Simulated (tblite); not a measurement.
Compound: C₄H₆FOSi (doublet state).
Numbering: `[O:1]=[C:2]1[CH2:3][C:4]([SiH2:5][F:6])[CH2:7]1` (hydrogens: H8, H9 on C3; H10, H11 on Si5; H12, H13 on C7)
Bond orders are those of one Lewis drawing.

Computed with GFN2-xTB (tblite), gas phase: L-BFGS steps from a force-field or distance-geometry start until the largest atomic force falls under 0.01 eV/Å.

Step 44: E = -601.7834 eV
```
atom  x, y, z in Å  |  force x, y, z in eV/Å
O1     -2.1374   -0.0887   -1.7641   -0.001   0.044   0.110
C2     -1.5846   -0.0148   -0.7043   -0.004  -0.092  -0.040
C3     -0.9017    1.1227    0.0297    0.107   0.028   0.108
C4      0.1176    0.0519    0.3190   -0.005   0.103   0.010
Si5     1.9689    0.0405    0.2338   -0.044   0.001  -0.051
F6      2.3830   -1.4295   -0.2824   -0.018   0.041   0.067
C7     -0.8952   -1.0490    0.1695    0.017   0.020  -0.002
H8     -0.6137    2.0150   -0.5242    0.044  -0.038  -0.044
H9     -1.4560    1.4249    0.9224   -0.001   0.033  -0.017
H10     2.4985    0.9750   -0.7450   -0.016   0.021  -0.096
H11     2.6461    0.1858    1.5191   -0.117  -0.056   0.035
H12    -1.4383   -1.2462    1.0997    0.024  -0.070  -0.109
H13    -0.5916   -1.9871   -0.2909    0.012  -0.035   0.029
```

Step 45: E = -601.7872 eV
```
atom  x, y, z in Å  |  force x, y, z in eV/Å
O1     -2.1914   -0.0780   -1.7428    0.128   0.010   0.358
C2     -1.6069   -0.0169   -0.6966   -0.010   0.057  -0.157
C3     -0.8989    1.1225    0.0248    0.051  -0.034   0.025
C4      0.1205    0.0520    0.3073    0.000   0.050   0.000
Si5     1.9719    0.0424    0.2442   -0.027   0.007  -0.031
F6      2.3963   -1.4322   -0.2499   -0.025   0.030   0.057
C7     -0.8912   -1.0510    0.1561   -0.028   0.042  -0.060
H8     -0.6109    2.0067   -0.5453    0.006  -0.063   0.011
H9     -1.4356    1.4348    0.9258    0.002   0.042  -0.064
H10     2.5094    0.9653   -0.7413   -0.013   0.025  -0.096
H11     2.6437    0.2007    1.5324   -0.134  -0.051   0.020
H12    -1.4174   -1.2646    1.0926    0.022  -0.075  -0.113
H13    -0.5939   -1.9811   -0.3250    0.026  -0.041   0.051
```

Step 46: E = -601.7909 eV
```
atom  x, y, z in Å  |  force x, y, z in eV/Å
O1     -2.2098   -0.0717   -1.7305    0.128  -0.028   0.354
C2     -1.6138   -0.0191   -0.6905   -0.011   0.178  -0.153
C3     -0.8970    1.1236    0.0248    0.009  -0.064  -0.037
C4      0.1211    0.0541    0.3008    0.029  -0.020   0.029
Si5     1.9715    0.0446    0.2466   -0.008   0.024  -0.016
F6      2.4016   -1.4314   -0.2346   -0.021  -0.005   0.037
C7     -0.8879   -1.0523    0.1512   -0.042   0.051  -0.087
H8     -0.6084    2.0009   -0.5568   -0.016  -0.061   0.045
H9     -1.4263    1.4421    0.9277    0.001   0.050  -0.071
H10     2.5119    0.9606   -0.7437   -0.006   0.030  -0.089
H11     2.6349    0.2038    1.5390   -0.127  -0.034   0.017
H12    -1.4072   -1.2764    1.0875    0.013  -0.067  -0.071
H13    -0.5950   -1.9784   -0.3394    0.053  -0.053   0.044
```

Step 47: E = -601.7970 eV
```
atom  x, y, z in Å  |  force x, y, z in eV/Å
O1     -2.2509   -0.0605   -1.7006    0.101  -0.063   0.307
C2     -1.6275   -0.0179   -0.6772   -0.019   0.250  -0.140
C3     -0.8922    1.1248    0.0222   -0.045  -0.071  -0.080
C4      0.1244    0.0566    0.2890    0.034  -0.129   0.081
Si5     1.9712    0.0481    0.2547    0.039   0.038  -0.010
F6      2.4097   -1.4311   -0.2031   -0.011  -0.054   0.015
C7     -0.8804   -1.0541    0.1392   -0.070   0.036  -0.125
H8     -0.6044    1.9883   -0.5808   -0.036  -0.029   0.084
H9     -1.4043    1.4593    0.9294    0.004   0.054  -0.091
H10     2.5131    0.9492   -0.7476    0.017   0.045  -0.080
H11     2.6175    0.2141    1.5540   -0.107  -0.010   0.020
H12    -1.3860   -1.3041    1.0754    0.012  -0.038  -0.028
H13    -0.5946   -1.9722   -0.3723    0.079  -0.029   0.047
```

Question: Estimate the geometry and energy of step 48. (The exact step hangs on the optimiser's Hessian estimate; all steps are aligned on step 47, rigid shifts and turns removed.)

Answer: E = -601.8035 eV, largest force 0.362 eV/Å
```
atom  x, y, z in Å  |  force x, y, z in eV/Å
O1     -2.3064   -0.0492   -1.6616    0.122  -0.058   0.336
C2     -1.6449   -0.0122   -0.6619   -0.059   0.199  -0.198
C3     -0.8849    1.1252    0.0169   -0.092  -0.067  -0.092
C4      0.1294    0.0564    0.2776    0.012  -0.194   0.110
Si5     1.9722    0.0519    0.2670    0.089   0.033  -0.023
F6      2.4170   -1.4325   -0.1648    0.003  -0.080   0.004
C7     -0.8721   -1.0560    0.1214   -0.101   0.022  -0.118
H8     -0.5996    1.9737   -0.6075   -0.037   0.015   0.098
H9     -1.3758    1.4802    0.9280    0.000   0.055  -0.099
H10     2.5130    0.9352   -0.7520    0.043   0.052  -0.058
H11     2.5989    0.2299    1.5734   -0.081   0.012   0.019
H12    -1.3605   -1.3381    1.0580    0.016   0.002  -0.017
H13    -0.5905   -1.9641   -0.4122    0.085   0.009   0.037
```

The energy changes by -0.0064 eV. The first-order estimate −F·Δx gives -0.0084 eV and the mean of the old and new forces, exact on a quadratic surface, -0.0064 eV. The step makes an angle of 83° with the force vector and moves no atom by more than 0.069 Å.

The cost below is that of the whole relaxation. Time: 0.47 s. Hardware: one thread of an Arm Neoverse V2, on a shared host.
